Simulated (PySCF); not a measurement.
Isomers of C4H9BN2.

All values: wB97X-D/def2-SVPD (PySCF) at PBE0-D3(BJ)/def2-SVP geometries, gas phase, one conformer each. Core orbitals are frozen in the response; Δα² is half the sum of the squared differences of the principal polarisabilities.

Question: Rank by dipole moment, highest first.
A. `[CH2:1]=[CH:2][C@@H:3]1[CH2:4][NH:5][BH:6][NH:7]1` with C1–C2–C3–C4 -123°
B. `[CH3:1][C:2]#[C:3][B:4]([NH2:5])[NH:6][CH3:7]` with C3–B4–N6–C7 -1°
C. `[CH2:1]=[CH:2][B@H-:3]([C:4]#[N:5])[NH2+:6][CH3:7]` with C1–C2–B3–C4 120°, C2–B3–N6–C7 -179°
D. `[CH2:1]=[CH:2][B:3]1[NH:4][CH2:5][CH2:6][NH:7]1` with C1–C2–B3–N4 -21°, C2–B3–N4–C5 -172°, B3–N4–C5–C6 -21°, N4–C5–C6–N7 25°, C5–C6–N7–B3 -21°
E. `[CH2:1]=[CH:2][N:3]1[BH:4][NH:5][CH2:6][CH2:7]1` with C1–C2–N3–B4 179°
F. `[CH:1]#[C:2][B:3]([NH2:4])[NH:5][CH2:6][CH3:7]` with C2–B3–N5–C6 -3°, B3–N5–C6–C7 -108°

Answer: C (6.85 D), E (2.21 D), F (1.25 D), A (1.07 D), D (0.87 D), B (0.37 D).

Question: Rank by polarisability anisotropy Δα, lowest first.
A. `[CH:1]#[C:2][B:3]([NH2:4])[NH:5][CH2:6][CH3:7]` with C2–B3–N5–C6 -3°, B3–N5–C6–C7 -108°
B. `[CH2:1]=[CH:2][B@H-:3]([C:4]#[N:5])[NH2+:6][CH3:7]` with C1–C2–B3–C4 120°, C2–B3–N6–C7 -179°
C. `[CH2:1]=[CH:2][N:3]1[BH:4][NH:5][CH2:6][CH2:7]1` with C1–C2–N3–B4 179°
D. `[CH3:1][C:2]#[C:3][B:4]([NH2:5])[NH:6][CH3:7]` with C3–B4–N6–C7 -1°
E. `[CH2:1]=[CH:2][C@@H:3]1[CH2:4][NH:5][BH:6][NH:7]1` with C1–C2–C3–C4 -123°
F. `[CH2:1]=[C:2]([C:3]#[N:4])[CH2:5][BH2-:6][NH3+:7]` with C1–C2–C5–B6 -118°, C2–C5–B6–N7 -73°

Answer: B (3.43 Å³), A (4.16 Å³), F (4.66 Å³), E (4.90 Å³), D (6.03 Å³), C (6.31 Å³).

Question: Rank by mean static polarisability, lowest first.
A. `[CH3:1][C:2]#[C:3][B:4]([NH2:5])[NH:6][CH3:7]` with C3–B4–N6–C7 -1°
B. `[CH2:1]=[CH:2][N:3]1[BH:4][NH:5][CH2:6][CH2:7]1` with C1–C2–N3–B4 179°
C. `[CH2:1]=[CH:2][B@H-:3]([C:4]#[N:5])[NH2+:6][CH3:7]` with C1–C2–B3–C4 120°, C2–B3–N6–C7 -179°

Answer: C (11.43 Å³), B (11.75 Å³), A (12.02 Å³).

All values together:

```
               SMILES  μ (D)  HOMO (eV)  LUMO (eV)  α (Å³)  Δα (Å³)  ΔSCF removal energy (eV)
           C#CB(N)NCC   1.25      -8.55       1.85   11.69     4.16                      8.68
         C#CB(N)N(C)C   1.18      -8.26       1.87   11.80     5.43                      8.34
           CC#CB(N)NC   0.37      -8.36       1.88   12.02     6.03                      8.53
           C=CB1NCCN1   0.87      -8.09       1.47   11.35     5.12                      8.28
C=C[B@H-](C#N)[NH2+]C   6.85      -9.30       1.23   11.43     3.43                      9.56
           C=CN1BNCC1   2.21      -7.54       2.04   11.75     6.31                      7.66
C=C(C#N)C[BH2-][NH3+]   1.98      -9.17       0.57   11.99     4.66                      9.33
      C=C[C@@H]1CNBN1   1.07      -8.03       1.94   11.35     4.90                      8.19
```

Conformers: `[CH:1]#[C:2][B:3]([NH2:4])[NH:5][CH2:6][CH3:7]` with C2–B3–N5–C6 -3°, B3–N5–C6–C7 -108°; `[CH3:1][C:2]#[C:3][B:4]([NH2:5])[NH:6][CH3:7]` with C3–B4–N6–C7 -1°; `[CH2:1]=[CH:2][B:3]1[NH:4][CH2:5][CH2:6][NH:7]1` with C1–C2–B3–N4 -21°, C2–B3–N4–C5 -172°, B3–N4–C5–C6 -21°, N4–C5–C6–N7 25°, C5–C6–N7–B3 -21°; `[CH2:1]=[CH:2][B@H-:3]([C:4]#[N:5])[NH2+:6][CH3:7]` with C1–C2–B3–C4 120°, C2–B3–N6–C7 -179°; `[CH2:1]=[CH:2][N:3]1[BH:4][NH:5][CH2:6][CH2:7]1` with C1–C2–N3–B4 179°; `[CH2:1]=[C:2]([C:3]#[N:4])[CH2:5][BH2-:6][NH3+:7]` with C1–C2–C5–B6 -118°, C2–C5–B6–N7 -73°; `[CH2:1]=[CH:2][C@@H:3]1[CH2:4][NH:5][BH:6][NH:7]1` with C1–C2–C3–C4 -123°.

Question: By how much does the ΔSCF value exceed −ε(HOMO) over the species that have both?

Answer: By 0.08 to 0.26 eV, 0.16 eV on average, over 8 species.

Time and hardware: 8 timed runs behind this (TDDFT wB97X-D/def2-SVPD; inputs of 16 atoms) took 39 s to 6.3 min of wall time each (median 2.4 min), on one thread of various AMD EPYC, Arm Neoverse and Intel Xeon processors. The hosts were shared with other jobs.
